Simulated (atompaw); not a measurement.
Plane-wave convergence, PAW (atompaw) potential for mercury

mercury (Hg), PAW, made with atompaw 4.2.0.5 (LDA (PW92), scalar-relativistic). Core [Kr] 4d10 4f14, reference 5s2 5p6 5d10 6s2 6p0. Waves: 5s (bound): rc 1.40 bohr; 6s (bound): rc 1.95 bohr; 5p (bound): rc 1.65 bohr; 6p (bound, empty): rc 1.95 bohr; 5d (bound): rc 1.95 bohr; 5d channel at -0.35 Ry: rc 1.95 bohr. Local part: ultrasoft scheme with l = 3 at 1 Ry, radius 1.70 bohr. Core correction: smooth core density matched at 1.10 bohr. Augmentation charge: sinc compensation charge, radius 1.90 bohr; PAW radius 1.95 bohr; waves and projectors: custom rrkj vanderbiltortho.

The pseudo-atom Hamiltonian at the reference potential is diagonalised in spherical Bessel functions j_l(qr) that vanish at 20 bohr, with q² up to the cutoff. All-electron valence levels (Ry): 5s -8.7139, 6s -0.5239, 5p -4.9068, 6p -0.0870, 5d -0.7401.

**Question.** How do the lowest levels (Ry) of each channel move with the cutoff, and are there ghosts?

**Answer.**

```
cutoff (Ry)     s #1     s #2     p #1     p #2    p #3     d #1    f #1    f #2  Σ f·Δε (mRy)
          8  -4.2970  -0.5151  -1.5011  -0.0379  0.0633  -0.0608  0.1164  0.2477       36078.7
         12  -7.5231  -0.5234  -3.9160  -0.0833  0.0547  -0.4083  0.1164  0.2477       11645.5
         21  -8.6667  -0.5238  -4.8524  -0.0869  0.0542  -0.7240  0.1164  0.2477         582.3
         30  -8.7118  -0.5239  -4.9052  -0.0870  0.0542  -0.7394  0.1164  0.2476          21.1
         40  -8.7130  -0.5239  -4.9058  -0.0870  0.0542  -0.7398  0.1164  0.2476          11.4
         50  -8.7136  -0.5239  -4.9066  -0.0870  0.0542  -0.7400  0.1164  0.2476           2.7
         70  -8.7139  -0.5240  -4.9067  -0.0870  0.0542  -0.7401  0.1164  0.2476           0.9
         90  -8.7139  -0.5240  -4.9068  -0.0870  0.0542  -0.7401  0.1164  0.2476           0.3
        400  -8.7139  -0.5240  -4.9068  -0.0870  0.0542  -0.7401  0.1164  0.2476           0.0
```

Result: no extra level below or beside the all-electron valence levels (s, p, d, f tested); 10 mRy is reached at 45 Ry and 1 mRy at 70 Ry.

The atompaw run behind this took 11 s of wall time on one thread (processor not recorded). Command: `atompaw < Hg.input > Hg.log`.
